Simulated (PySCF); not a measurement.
# Two probes of the same atoms: core binding energy and nuclear shielding

C₅H₇O₂P.
Numbering: `[CH2:1]=[CH:2][P@:3](=[O:4])([OH:5])[C:6]#[C:7][CH3:8]`

Binding energies: PySCF, delta-SCF UKS SCAN, pcX-2 on the ionised atom, pcseg-1 elsewhere, spin-free X2C. Shieldings: GIAO B3LYP/pcSseg-1, non-relativistic, same geometry.

```tsv
atom	C 1s (eV)
C1	290.76
C2	290.68
C6	290.07
C7	290.79
C8	291.96
```

Task: What are the absolute isotropic shieldings of these atoms?

Result: 
```csv
atom,environment,C 1s (eV),isotropic shielding (ppm)
C6,alkyne carbon,290.07,100.4
C2,alkene CH carbon,290.68,39.0
C1,terminal =CH2 carbon,290.76,37.1
C7,alkyne carbon,290.79,76.2
C8,propargylic carbon,291.96,174.5
```

Task: Among the listed atoms, is the one with the highest binding energy also the least shielded?

Result: No. The highest binding energy is at C8 (291.96 eV, shielding 174.5 ppm), the lowest shielding at C1 (37.1 ppm, 290.76 eV).

By binding energy: C6 < C2 < C1 ≈ C7 < C8. By shielding: C1 < C2 < C7 < C6 < C8.

Spin contamination (⟨S²⟩ against 0.75 for a pure doublet) is marked for C 1s of C7 (0.87), which makes this value less certain. One conformer (not necessarily the lowest) at the PBE0-D3(BJ)/def2-SVP geometry, without solvent, vibrations or thermal averaging.

Shape of the structure used: `[CH2:1]=[CH:2][P@:3](=[O:4])([OH:5])[C:6]#[C:7][CH3:8]`: C1–C2–P3–O4 -5°, H–O5–P3–C2 137°.

Timing: of two timed runs behind this (inputs of 15 atoms), the shorter needed 31 s of wall time and the longer 2.7 min, on one thread (processor not recorded). Of these: B3LYP/pcSseg-1 NMR shielding, 31 s.
